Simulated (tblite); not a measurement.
H₃AlCl₃N, triplet, geometry from GFN2-xTB (such geometries of metal compounds can be far from the true shape) (a higher spin typed on purpose: for a closed-shell molecule this is an excited state); GFN1-xTB (tblite).

Input for tblite:
```
$ tblite run mol.xyz --method gfn1 --charge 0 --spin 2 --guess eeq --json tblite.json --no-restart

# file mol.xyz
8

Al     0.44995429     0.59677202    -0.08863490
Cl     2.38441460    -0.05748268     0.40984578
Cl    -0.93904492    -0.57811411     1.26390162
Cl    -1.91807668     0.92714253    -0.65788456
N      0.22167106    -1.18354875    -1.54703888
H     -0.72345326    -1.33971007    -1.88885281
H      0.52244395    -2.02105922    -1.05035149
H      0.83592499    -1.06870318    -2.34893809
```

The log (banner, timings and long lists left out):

```
xTB calculator
 | screened Coulomb repulsion
 | Coulomb electrostatics
 |  * isotropic Klopman-Ohno-Mataga-Nishimoto electrostatics
 |  * onsite third-order electrostatics
 | DFT-D3(BJ) dispersion correction

halogen bonding energy    0.0000000000000E+00 Eh
repulsion energy          6.3943457030439E-02 Eh
dispersion energy        -3.8869402914090E-03 Eh
number of electrons       3.2000000000000E+01 e
integral cutoff           4.0000000000000E+01 bohr

------------------------------------------------------------
  cycle        total energy    energy error   density error
------------------------------------------------------------
      1     -18.95320175927  -1.9013258E+01   2.8353172E-01
      2     -18.97562989125  -2.2428132E-02   1.7469611E-01
      3     -18.97598070493  -3.5081368E-04   4.9524833E-02
      4     -18.97602767764  -4.6972710E-05   3.5944532E-03
      5     -18.97603568033  -8.0026879E-06   3.6749855E-04
      6     -18.97603574663  -6.6302515E-08   1.0241748E-04
      7     -18.97603574807  -1.4452475E-09   3.2456556E-05
      8     -18.97603574887  -7.9291240E-10   3.3963971E-06
------------------------------------------------------------

electronic energy        -1.9036092265607E+01 Eh
total energy             -1.8976035748868E+01 Eh

Post processing:
 | Mayer-Wiberg bond orders

[Info] JSON dump of results written to 'tblite.json'
```
